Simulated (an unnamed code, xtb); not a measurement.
C5H7ClO3: 6 structures ranked

6 gas-phase structures of C5H7ClO3, from a drawn sample of its isomers (lower ones may exist). Each was relaxed with GFN2-xTB; where two conformers were screened, the lower at r2SCAN-D4/def2-SVP//GFN2-xTB is listed:

A. `C=C(Cl)COC(=O)OC`, a singlet
B. `COC(=O)/C=C(\Cl)OC`, a singlet
C. `O=C1CO[C@H](CCl)CO1`, a singlet
D. `O=C1OCC[C@H](Cl)CO1`, a singlet
E. `CCO/C(Cl)=C/C(=O)O`, a singlet
F. `O=C1OCC[C@H](CCl)O1`, a singlet

Q: Make a reasoned guess at their ranking by r2SCAN-D4/def2-SVP//GFN2-xTB single-point energy.

A: Calculated order at r2SCAN-D4/def2-SVP//GFN2-xTB: F (0.000), D (0.148), E (0.517), C (0.615), A (0.716), B (1.078) eV.

Energies above the lowest of each column, in eV; the last columns are at r2SCAN-D4/def2-SVP geometries and were run for some of them only (a dash: not run or not comparable):

```tsv
structure	GFN2-xTB	HF/STO-3G	r2SCAN-D4/def2-SVP//GFN2-xTB	r2SCAN-D4/def2-SVP	CCSD(T)/def2-SVP + ΔMP2/def2-TZVPP
F	0.000	0.000	0.000	0.000	0.000
D	0.200	0.078	0.148	0.142	0.150
E	1.051	1.995	0.517	0.504	0.504
C	0.835	0.429	0.615	0.632	–
A	0.897	1.767	0.716	0.724	–
B	1.188	2.121	1.078	–	–
```

Every level run on F puts it lowest or level with the lowest. Flexible structures stand in one conformer each, not always the lowest. Frequencies (GFN2-xTB) were run for D, E, F alone. ΔMP2 is the change of the MP2 energy from the smaller to the larger basis.

Over these structures GFN2-xTB departs from r2SCAN-D4/def2-SVP//GFN2-xTB by 0.129 eV on average once a common shift is removed. The r2SCAN-D4/def2-SVP//GFN2-xTB energy: about 2.4 s on a shared host (unnamed code, xtb 6.7.1).

Hardware used for the timed run behind this: 4 threads of Arm Neoverse V2. The machine was shared with other jobs. The unnamed code was a development build.
